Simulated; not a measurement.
Question: Neutral copernicium, [Rn] 5f14 6d10 7s2. Calculated with a radial shooting solver on a logarithmic mesh with Libxc functionals: non-relativistic Kohn-Sham, exchange-only B88, spin-polarised, spherical densities, point nucleus. Every spin shell is full or empty, so the densities are truly spherical. Functionals are evaluated on that one density, not self-consistently. Rank these exchange functionals by their error against the exact value of the orbitals, and give that value: LDA, B88, PBE, PW91, OPTX, WC, G96, EV93, APBE, r2SCAN, MS2.

Answer: Exact: -595.205 hartree. From best to worst, with 100 (|E| - |E exact|)/|E exact| (equal figures are ties): PW91 +0.01, B88 +0.02, APBE +0.15, r2SCAN -0.27, PBE -0.35, G96 +0.45, WC -0.56, EV93 -0.61, MS2 -0.71, OPTX +2.25, LDA -3.28.

Timing: the run behind this took 0.34 s on one thread (processor not recorded).
